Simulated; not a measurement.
Reactions of C4H7FS, SMILES `CC=C(F)SC`.

Isolated molecules relaxed with PBE0-D4/def2-TZVP; ΔE leaves out vibrations. CBS: MP2 limit from def2 TZ/QZ plus the TZ coupled-cluster correction, frozen cores. This one scheme is used for every species, atoms too. Double bonds are as drawn, so ΔE can hold a change between cis and trans. DFT in def2-TZVPP. No spin–orbit coupling; open shells (•) take unrestricted orbitals. Spin–orbit coupling would lower the free atoms: a little for C, F, S. Each species was taken in one conformer, which may not be the lowest. Close contacts that the SMILES don't draw, and that count in the energies: S···B 2.15 Å in `CBCS`.

```csv
reaction,ωB97X-V (eV),PBE-D4 (eV)
`C/C=C(\F)SC` + `BO` → `BO/C(F)=C/C` + CH₃SH,0.28,0.34
`C/C=C(\F)SC` + `C=C=CO` → `C=C=COC` + `C=C(F)SC`,0.47,0.51
`C/C=C(\F)SC` → 4 C• + F• + 7 H• + S•,53.19,54.69
`C/C=C(\F)SC` + `BCS` → `CBCS` + `C=C(F)SC`,-0.60,-0.79
`C/C=C(\F)SC` → `CC(=S)C(C)F`,-0.24,-0.16
`C/C=C(\F)SC` → `C=CCC(F)S`,0.13,0.25
`C/C=C(\F)SC` → `C=C(F)SC` + `[CH2]` (triplet),4.74,4.70
`C/C=C(\F)SC` → `C=CC(C)(F)S`,-0.05,0.07
`C/C=C(\F)SC` + H₂ → `C=C(F)SC` + CH₄,-0.60,-0.56
`C/C=C(\F)SC` + NH₃ → `C/C=C(\N)F` + CH₃SH,0.04,0.09
```

(1) Give the CCSD(T)/CBS values in the same order. (Best estimate.)

Largest T1 diagnostic: 0.014, for `CC(=S)C(C)F`.

Answers

(1) The calculation gave: 0.35, 0.51, 53.00, -0.66, -0.30, 0.08, 4.63, -0.11, -0.59, 0.13 eV.

Wall-clock times of runs on species here: PBE0-D4/def2-TZVP relaxation (17 runs), 0.15 to 80 s each. They ran on 2 to 4 threads of various AMD EPYC, Arm Neoverse and Intel Xeon processors (where recorded), plus one NVIDIA H100 GPU for 4 of the runs. Some shared hosts and GPUs; development build.
